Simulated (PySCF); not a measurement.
`O=[N+]([O-])c1cccc(I)c1`, C6H4INO2: coupling constants with relativity

Cartesian coordinates in Å; atom numbers follow the order of the lines, from 1:
```xyz
14

O     2.8058    0.8221    0.0087
N     2.1255   -0.1639    0.1771
O     2.5453   -1.2756    0.4040
C     0.6648    0.0062    0.1031
C     0.1462    1.2784   -0.1076
C    -1.2363    1.4217   -0.1727
C    -2.0729    0.3148   -0.0311
C    -1.5184   -0.9504    0.1788
I    -2.7765   -2.6167    0.3884
C    -0.1382   -1.1196    0.2508
H     0.8281    2.1215   -0.2155
H    -1.6735    2.4090   -0.3360
H    -3.1561    0.4363   -0.0842
H     0.3301   -2.0897    0.4150
```

[PySCF integrals, density fitting: indirect couplings; PBE/pcJ-1 (dyall-v2z on I), isolated molecule, finite nuclei, structure from PBE0-D3(BJ)/def2-SVP]

Non-relativistic values:
```
    coupling     atoms  J (Hz)
1J(127I,13C)   I9 – C8  -180.4
2J(127I,13C)   I9 – C7     2.6
2J(127I,13C)  I9 – C10     4.8
3J(127I,13C)   I9 – C4     0.1
 3J(127I,1H)  I9 – H13     4.1
 3J(127I,1H)  I9 – H14     4.2
4J(127I,13C)   I9 – C5     0.4
 4J(127I,1H)  I9 – H12     1.3
 5J(127I,1H)  I9 – H11     2.1
```

Q: What do two-component X2C with spin–orbit coupling give?

A: 
| coupling | atoms | with spin–orbit (Hz) |
| --- | --- | --- |
| 1J(127I,13C) | I9 – C8 | -202.9 |
| 2J(127I,13C) | I9 – C7 | -2.8 |
| 2J(127I,13C) | I9 – C10 | -0.2 |
| 3J(127I,13C) | I9 – C4 | -1.5 |
| 3J(127I,1H) | I9 – H13 | 4.6 |
| 3J(127I,1H) | I9 – H14 | 4.8 |
| 4J(127I,13C) | I9 – C5 | 0.7 |
| 4J(127I,1H) | I9 – H12 | 1.6 |
| 5J(127I,1H) | I9 – H11 | 2.8 |

The largest listed coupling, 1J(127I,13C), ends at 1.12 times its non-relativistic value. Couplings to strongly quadrupolar nuclei (127I) are seldom resolved in solution.

Cost: of two timed runs behind this (PBE/pcJ-1 I:dyall-v2z indirect spin-spin coupling; inputs of 14 atoms), the shorter took 52 s of wall time and the longer 2 min, on one thread of Arm Neoverse V2. The hosts were shared, so the times are rough.
